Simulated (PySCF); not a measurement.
# Radial density of Po²⁺ (polonium, charge +2)

UHF, [Xe] 4f14 5d10 6s2 6p2, high-spin 3P determinant. Calculation: PySCF 2.14, in aug-cc-pVTZ-PP with one added diffuse shell each of d, f type with ECP60MDF (6s5p5d3f, 67 functions); a scalar-relativistic core potential. This is the valence pseudo-density: the core potential removes the inner electrons and smooths the orbitals near the nucleus.

```csv
r (bohr),4πr²ρ (e/bohr),4πr²(ρα − ρβ)
0.00563,2.603e-05,0.0000
0.00948,6.659e-05,0.0000
0.0159,0.0001463,0.0000
0.0268,0.0002480,0.0000
0.0451,0.0003455,0.0000
0.0758,0.0004502,0.0000
0.128,0.001855,0.0000
0.215,0.02354,0.0003
0.361,0.6761,0.0097
0.607,12.47,0.1662
1.02,20.46,-0.0569
1.72,5.668,0.8058
2.89,1.233,0.7660
4.86,0.04686,0.0413
8.17,6.214e-05,0.0001
```

Energies and moments cover only the electrons outside the core potential. Spin-orbit coupling is strong in this species (close to jj coupling), so the high-spin LS determinant is a model state, not a physical level.

**Question.** Where is the radial spin density 4πr²(ρα − ρβ) most negative, and why is it negative at all?

**Answer.** Around r = 1.02 bohr, down to -0.0569 e/bohr: exchange with the open shell polarises the paired shells in an unrestricted calculation.
